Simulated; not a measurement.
Consider the ligand exchange at the Si–N bond: `CN[SiH](N)O` + NH₃ → `N[SiH](N)O` + CH₃NH₂.

Computed with an electronic-structure code on PBE0-D4/def2-TZVP structures; ΔE is electronic, products minus reactants. CCSD(T)/CBS is the MP2 limit (def2-TZVPP, def2-QZVPP) plus CCSD(T) − MP2 in def2-TZVPP, frozen cores. This one scheme is used for every species. One conformer a species, not always the lowest.

```csv
level,ΔE (eV)
MP2/def2-TZVPP,0.02
HF/def2-QZVPP,-0.06
```

**Question.** What does CCSD(T)/CBS give? (Estimate.)

**Answer.** The program gave: +0.02 eV. The listed levels differ from it by 0.00, -0.08 eV.

Largest T1 diagnostic among the species: 0.010.

In def2-TZVPP, CCSD(T) changes the Hartree–Fock value by +0.07 eV (the triples alone add +0.01 eV) and MP2 changes it by +0.08 eV. The D4 term adds +0.05 eV with B3LYP and +0.03 eV with PBE0; it sums over pairs of atoms, weighted by their polarisabilities, and B3LYP, whose exchange is more repulsive, gets the larger term.

B3LYP here is the variant with VWN-RPA as its local correlation; programs differ in this.

CCSD(T)/CBS has its own doubt, a few kJ/mol and more with outer-core shells, so smaller differences from it don't rank the levels.

Wall-clock times of runs on species here (4 to 13 atoms): PBE0-D4/def2-TZVPP single point (4 runs), 0.46 to 3.6 s each; CCSD(T)/def2-TZVPP single point (4 runs), 1.6 s to 4.5 min each. They ran on 2 to 4 threads of AMD EPYC 7R13 or Arm Neoverse V1 (where recorded). Some hosts were shared, and the program was a development build.
